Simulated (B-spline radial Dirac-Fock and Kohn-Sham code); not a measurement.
Subshell cross sections of Es³⁺, photon energy 300 eV

System: Es³⁺ in the configuration [Rn] 5f9 6d1 (not the ground configuration).

Method: independent-particle photoionisation in a Dirac-Hartree-Slater potential with a Latter tail, all multipoles, thresholds from Dirac-Fock ΔSCF. Computed with an atomic code on a B-spline grid. The asymmetry parameter β is from the dipole term alone. Kinetic energies are from the vacuum level. Open shells are spread statistically over j, without multiplet splitting.

```csv
subshell,electrons,binding (eV),kinetic (eV),σ (kb),β
5d3/2,4,189.9,110.1,124,0.60
5d5/2,6,176.4,123.6,173,-0.25
5f5/2,3.86,44.83,255.2,56.9,-0.87
5f7/2,5.14,42.81,257.2,89.0,-0.75
6s,2,100.6,199.4,23.0,0.30
6p1/2,2,73.32,226.7,24.6,0.37
6p3/2,4,57.13,242.9,58.6,-0.14
6d3/2,0.4,29.49,270.5,1.36,-0.67
6d5/2,0.6,28.66,271.3,2.37,-0.44
```

Branching ratios of the spin-orbit partners (statistical value in brackets): 5d 1.39 (1.50), 5f 1.56 (1.33), 6p 2.38 (2.00), 6d 1.75 (1.50).
